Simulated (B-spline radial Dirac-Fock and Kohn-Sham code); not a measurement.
Ac³⁺: photoemission with 3000 eV photons

System: actinium as Ac³⁺, [Xe] 4f14 5d10 6s2 6p6.

Calculated with a radial atomic solver, using independent-particle photoionisation in a Dirac-Hartree-Slater potential with a Latter tail, all multipoles, thresholds from Dirac-Fock ΔSCF. The asymmetry parameter β is from the dipole term alone. Kinetic energies are from the vacuum level.

```
subshell  electrons  binding (eV)  kinetic (eV)  σ (kb)     β
      4s          2        1306.8        1693.2    11.3  1.77
   4p1/2          2        1151.9        1848.1    13.8  1.57
   4p3/2          4         960.7        2039.3    35.9  1.54
   4d3/2          4         711.5        2288.5    43.2  1.29
   4d5/2          6         676.1        2323.9       ?     ?
   4f5/2          6         347.3        2652.7    27.2  1.07
   4f7/2          8         338.7        2661.3    34.0  1.05
      5s          2         309.2        2690.8    3.16  1.80
   5p1/2          2         248.8        2751.2    3.52  1.69
   5p3/2          4         206.3        2793.7    8.34  1.64
   5d3/2          4         114.8        2885.2    7.50  1.39
   5d5/2          6         108.5        2891.5    10.3  1.41
      6s          2         70.47        2929.5   0.664  1.81
   6p1/2          2         51.31        2948.7   0.639  1.71
   6p3/2          4         43.86        2956.1    1.43  1.66
```

Problem. What are σ and β for 4d5/2?

Solution. σ = 60.4 kb, the largest of all subshells and 23 % of the total, and β = 1.34.

Run: 8.1 s of CPU time on 1 thread of Neoverse-V1 (shared host), peak memory 0.47 GiB.
